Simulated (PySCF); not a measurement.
C5H3F5.
Atom-mapped SMILES: `[CH2:1]=[C:2]=[CH:3][C:4]([F:5])([F:6])[C:7]([F:8])([F:9])[F:10]` (hydrogens: H11, H12 on C1; H13 on C3)

Structure used (GFN2-xTB), in Å, numbered top down from 1:
```
atom  x, y, z in Å
C1     2.532    0.488   -0.162
C2     1.454   -0.046    0.298
C3     0.359   -0.584    0.747
C4    -0.847   -0.785   -0.125
F5    -1.636   -1.781    0.344
F6    -0.526   -1.121   -1.398
C7    -1.705    0.512   -0.187
F8    -2.793    0.380   -0.939
F9    -0.986    1.523   -0.684
F10   -2.099    0.870    1.038
H11    3.326   -0.108   -0.581
H12    2.683    1.555   -0.138
H13    0.234   -0.904    1.770
```

Mulliken charges (e) from the PBE0/pcSseg-1 density (PySCF), one withheld:

```json
{"atom": "C1", "bonded to": "C2 H11 H12", "charge": "-0.1076"}
{"atom": "C2", "bonded to": "C1 C3", "charge": "-0.0355"}
{"atom": "C3", "bonded to": "C2 C4 H13", "charge": "-0.3075"}
{"atom": "C4", "bonded to": "C3 F5 F6 C7", "charge": "+0.4766"}
{"atom": "F5", "bonded to": "C4", "charge": "?"}
{"atom": "F6", "bonded to": "C4", "charge": "-0.2746"}
{"atom": "C7", "bonded to": "C4 F8 F9 F10", "charge": "+0.8043"}
{"atom": "F8", "bonded to": "C7", "charge": "-0.2501"}
{"atom": "F9", "bonded to": "C7", "charge": "-0.2577"}
{"atom": "F10", "bonded to": "C7", "charge": "-0.2608"}
{"atom": "H11", "bonded to": "C1", "charge": "+0.1659"}
{"atom": "H12", "bonded to": "C1", "charge": "+0.1655"}
{"atom": "H13", "bonded to": "C3", "charge": "+0.1629"}
```

**Question.** What is the charge on F5?

**Answer.** The charges add up to the total charge, 0. The others sum to +0.2814, which leaves -0.2814 e for F5 (fluorine of a CF2 group).

**Question.** Add each hydrogen's charge to the atom that carries it.

**Answer.** C1 +0.2238, C3 -0.1446. Atoms without hydrogen keep their charges.

**Question.** Across which bond do the charges differ most?

**Answer.** C7–F10: +0.8043 on C7 against -0.2608 on F10, a difference of 1.0651 e. The lower charge is on the more electronegative element of the two (Pauling values: F 3.98, C 2.55).

**Question.** Take the bonds between elements whose Pauling electronegativities differ by more than 0.25. In how many does the more electronegative atom carry the lower charge?

**Answer.** In 8 of 8.

**Question.** How much positive and how much negative charge does this set hold in all?

**Answer.** +1.7752 e on 5 atoms and -1.7752 e on 8.

The Mulliken scheme gives each basis function's population to the atom it is centred on and halves the overlap population of two atoms between them. Geometry: GFN2-xTB, one conformer, isolated molecule.

The run behind these numbers computed NMR shieldings as well. Hardware: one thread, Arm Neoverse V1, on a shared host. Cost: 34 s of wall time.
